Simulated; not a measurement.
`C[Si]1(F)CCO1`, charge 0, multiplicity 1.

(1) Give a relaxed structure at PBE0-D4/def2-TZVP. (An estimate is asked.)

## Answers

(1) The program gave:
Z-matrix (Å, degrees):
```
Si
F 1 1.598
C 1 1.863 2 114.3
O 1 1.655 2 112.3 3 -91.9
C 1 1.845 2 106.6 3 140.5
C 1 2.258 2 120.8 3 -48.0
H 3 1.089 1 117.1 2 3.8
H 3 1.089 1 117.2 2 136.9
H 5 1.092 1 110.9 2 -177.5
H 5 1.093 1 110.0 2 62.8
H 5 1.093 1 111.0 2 -56.6
H 6 1.092 1 123.9 2 -3.1
H 6 1.092 1 126.2 2 -171.4
```
This is one stationary point; other conformers may exist.

Wall time of a run on this molecule (13 atoms): PBE0-D4/def2-TZVP relaxation, 12 s. It ran on one NVIDIA H100 GPU, with 2 threads of AMD EPYC 7R13. The host and GPU were shared, and the program was a development build.
